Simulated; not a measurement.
All-electron atom: Xe IV in [Kr] 4d9 5s2 5p3 6p1 (not the ground configuration).

Method: Dirac Kohn-Sham, PBE, spin-unpolarised, spherical densities, finite nucleus; open shells fill j = l - 1/2 first; Fermi nuclear charge, rms radius 4.7859 fm; computed with a radial shooting solver on a logarithmic mesh with Libxc functionals.

Energy parts (eV):
part                       energy
total                 -202578.354
kinetic                215226.841
electron-nucleus      -490208.235
Hartree                 77445.970
exchange-correlation    -5042.930

Orbitals (lengths in bohr, moments of r in powers of bohr; <r^-3> diverges for s and p1/2):
orbital,occ.,eigenvalue (eV),<r^2>,<r^-3>,small-component weight
1s1/2,2,-34395.05,0.0009638,-,3.96e-02
2s1/2,2,-5394.336,0.01543,-,8.50e-03
2p1/2,2,-5071.241,0.01139,-,8.53e-03
2p3/2,4,-4746.615,0.01267,5569,8.08e-03
3s1/2,2,-1143.217,0.1071,-,2.54e-03
3p1/2,2,-1008.937,0.1019,-,2.48e-03
3p3/2,4,-947.2301,0.1098,1083,2.36e-03
3d3/2,4,-711.0316,0.09183,174.2,2.24e-03
3d5/2,6,-697.9844,0.09413,160.6,2.20e-03
4s1/2,2,-245.1245,0.5731,-,7.48e-04
4p1/2,2,-197.3117,0.6227,-,6.87e-04
4p3/2,4,-184.7768,0.6683,220.7,6.49e-04
4d3/2,4,-107.0321,0.8400,28.34,5.15e-04
4d5/2,5,-104.9514,0.8593,25.92,5.05e-04
5s1/2,2,-57.3082,3.152,-,1.70e-04
5p1/2,2,-44.3010,3.893,-,1.40e-04
5p3/2,1,-42.3189,4.158,34.99,1.32e-04
6p1/2,1,-17.2986,18.44,-,3.87e-05
6p3/2,0,-16.8416,19.32,8.158,3.74e-05

The highest occupied level is 6p1/2 at -17.299 eV. The electron density at the nucleus is 2.717e+05 e/bohr^3. The density falls to 0.001 e/bohr^3 at r = 4.73 bohr.

The calculation behind this took 0.12 s of wall time on one thread (processor not recorded).
